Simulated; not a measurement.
The numbers below are computed, except where a source is named.
Ir IV, 74 electrons, occupied as [Xe] 4f14 5d6. Code: a radial shooting solver on a logarithmic mesh with Libxc functionals. Model: Dirac Kohn-Sham, exchange-only LDA, spin-unpolarised, spherical densities, finite nucleus; open shells fill j = l - 1/2 first; Fermi nuclear charge, rms radius 5.4032 fm.

Normalised radial functions P(r) = r R(r) (large component), r in bohr:

r	5s1/2	5p3/2	5d3/2
0.0006542	0.0547	0.0006	0.0000
0.0008725	0.0682	0.0010	0.0000
0.001154	0.0839	0.0017	0.0000
0.00154	0.1028	0.0029	0.0000
0.002054	0.1244	0.0049	0.0001
0.002739	0.1481	0.0082	0.0002
0.003624	0.1713	0.0136	0.0003
0.004834	0.1925	0.0226	0.0007
0.006447	0.2057	0.0368	0.0014
0.00853	0.2036	0.0580	0.0027
0.01138	0.1760	0.0899	0.0055
0.01517	0.1127	0.1337	0.0111
0.02024	0.0080	0.1879	0.0219
0.02678	-0.1248	0.2418	0.0410
0.03572	-0.2585	0.2772	0.0745
0.04764	-0.3218	0.2566	0.1265
0.06303	-0.2398	0.1460	0.1931
0.08407	0.0190	-0.0669	0.2603
0.1121	0.3400	-0.3032	0.2832
0.1495	0.4528	-0.3886	0.2023
0.1979	0.1516	-0.1749	-0.0035
0.2639	-0.4163	0.2774	-0.2751
0.352	-0.6636	0.5775	-0.4245
0.4657	-0.2030	0.3578	-0.2910
0.6212	0.6646	-0.3164	0.1158
0.8285	1.1898	-0.9364	0.5831
1.105	1.0453	-1.0738	0.8629
1.462	0.5761	-0.7803	0.8561
1.95	0.1945	-0.3746	0.6348
2.601	0.0377	-0.1147	0.3497
3.441	0.0039	-0.0213	0.1384
4.59	0.0002	-0.0019	0.0335

5s1/2: eigenvalue -127.51 eV, 4 radial nodes at r = 0.0206, 0.0827, 0.214, 0.500 bohr, <r> = 0.976 bohr, 90 % of the charge inside 1.40 bohr. 5p3/2: eigenvalue -80.485 eV, 3 radial nodes at r = 0.0776, 0.223, 0.549 bohr, <r> = 1.16 bohr, 90 % of the charge inside 1.68 bohr. 5d3/2: eigenvalue -36.264 eV, 2 radial nodes at r = 0.197, 0.579 bohr, <r> = 1.53 bohr, 90 % of the charge inside 2.33 bohr.

Cost: the calculation behind this needed 0.21 s of wall time on one thread (processor not recorded).
